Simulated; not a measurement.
**1,2-elimination**

Start structure (C$_{2}$H$_{7}$AlS, singlet), relaxed at PBE0-D4/def2-TZVP:

```xyz
11
angstrom
Al 0.0629 -0.1431 -0.3477
C 0.5764 1.4988 0.5707
S 0.7111 -0.4917 -2.4163
H 1.3768 0.6711 -2.5141
C -1.0190 -1.5457 0.4619
H 1.1739 2.1712 -0.0487
H 1.1560 1.2710 1.4715
H -0.3104 2.0491 0.9023
H -1.9950 -1.1575 0.7713
H -0.5394 -1.9383 1.3646
H -1.1932 -2.3849 -0.2154
```

The step: C₂H₇AlS ([CH3][Al]([CH3])[SH]) → CH₃AlS ([CH3][Al][S]) + CH₄; bonds formed: C2–H4; bonds broken: Al1–C2, S3–H4. Program: an electronic-structure code. Basis: def2-TZVPP and def2-QZVPP. Cores are frozen in the correlated methods. Extrapolation: Hartree–Fock as exp(−7.88 √X), correlation as X^−2.97. Energies below are by CCSD(T) at an estimated basis limit (MP2 extrapolated from triple and quadruple zeta, plus CCSD(T) − MP2 in triple zeta).

**Question.** What are the electronic barrier and the energy of the step, from the start structure to the end structure? (An estimate is asked for; the value comes from the calculation.)

**Answer.** Computed: Barrier 188.9 kJ/mol; step energy 78.9 kJ/mol (uphill); reverse barrier, their difference, 109.9 kJ/mol. Barrier and step energy count from the start structure, the reverse barrier from the end structure.

The saddle point: One imaginary mode of 1309i cm⁻¹.
```csv
pair,start (Å),saddle (Å),end (Å)
C2–H4,3.29,1.41,1.09
Al1–C2,1.95,2.12,3.35
S3–H4,1.34,1.78,3.27
```

Zero-point energy (harmonic, PBE0-D4): ZPE is 211.2 kJ/mol at the start and 207.2 kJ/mol at the saddle, so the barrier goes from 188.9 to 184.8 kJ/mol.

The T1 diagnostic stays at or below 0.016.

Labels in which every atom is bracketed show which atoms are joined, not bond orders.

For scale, one of the runs: CCSD(T)/def2-TZVPP, 244 basis functions, launched by `dft run in.yaml --threads 4 --pin off --events-out ev --progress --plain --max-ram 9574MiB`. Time: 2.3 min of wall clock on 4 CPU threads of an Intel Xeon; the host was shared. Peak host memory: 4.5 GiB.
